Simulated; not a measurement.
Cost and result for the atomization energy of CH7AlBNOSi (13 atoms, 13 bonds).

Cartesian coordinates in Å:
```
B 0.4046 0.6731 1.8369
C 1.5178 0.3306 1.0062
N 2.1187 0.1567 -0.0869
Al 0.4294 0.8468 -0.7364
Si -1.1371 -0.9408 -1.3473
O -2.5107 -0.8946 -0.4126
H 0.3311 1.7742 2.2929
H -0.3345 -0.2139 2.1564
H 3.0685 -0.1958 -0.1433
H 0.5620 2.3695 -1.1427
H -0.4468 -2.2625 -1.2025
H -1.6289 -0.8661 -2.7497
H -2.3741 -0.7771 0.5289
```

The species carries charge 0 and has multiplicity 1. The bonds changed during the relaxation, so this is another structure than the one it started from. The structure was optimised at the PBE0-D4/def2-TZVP level. It is one conformer, not always the lowest. Program: an electronic-structure code. All runs use 4 threads of an Arm Neoverse V2 on a shared host. Times are those of one run each, without the atoms' runs, and a repeat can differ threefold. Electronic energies, without spin–orbit coupling; frozen cores. CCSD(T)/CBS adds CCSD(T) − MP2 in def2-TZVPP to the MP2 limit, and its time is that of the two runs behind it. T1 = 0.016. B3LYP takes the VWN-RPA correlation (the form of Gaussian; ORCA's B3LYP/G).

CCSD(T)/CBS is a level of theory with its own doubt, some kJ/mol a heavy atom from the limit and from the frozen cores, so smaller differences don't rank the functionals.

```tsv
level	functions	wall time	atomization (kJ/mol)	difference from CCSD(T)/CBS	per bond
LDA (SPW92)/def2-TZVPP	306	1.6 s	5200.9	664.2	51.1
PBE-D4/def2-TZVPP (with forces)	306	3.2 s	4633.9	97.2	7.5
PBE0-D4/def2-TZVPP	306	3.9 s	4540.5	3.8	0.3
BHLYP-D4/def2-TZVPP	306	4 s	4412.3	-124.4	-9.6
B3LYP-D4/def2-TZVPP (with forces)	306	6.5 s	4551.8	15.1	1.2
B2PLYP/def2-TZVPP	306	7.5 s	4490.4	-46.3	-3.6
PBE-QIDH/def2-TZVPP	306	8 s	4494.9	-41.8	-3.2
CCSD(T)/def2-SVP	127	8.5 s	4238.2	-298.5	-23.0
ωB97X-V/def2-TZVPP	306	10 s	4562.7	26.0	2.0
B97M-V/def2-TZVPP	306	11 s	4578.8	42.1	3.2
MP2/def2-QZVPP	578	36 s	4553.8	17.1	1.3
CCSD(T)/def2-TZVPP	306	14 min	4406.0	-130.7	-10.1
CCSD(T)/CBS(def2)	–	14 min	4536.7	0.0	0.0
```

From r2SCAN to r2SCAN0 (25 % exact exchange), in def2-TZVPP and without D4, the atomization energy moves by −88.5 kJ/mol: exact exchange takes away binding that semilocal exchange gives to molecules. Leaving LDA and LC-ωPBE aside and taking each functional with its dispersion term where it has one, the values spread over 221.6 kJ/mol, from BHLYP-D4 to PBE-D4. LDA lies +597.1 kJ/mol from PBE without D4, its usual overbinding. The D4 term adds +48.4 kJ/mol with B3LYP and +25.9 kJ/mol with PBE0; it sums over pairs of atoms, weighted by their polarisabilities, and B3LYP, whose exchange is more repulsive, gets the larger term.
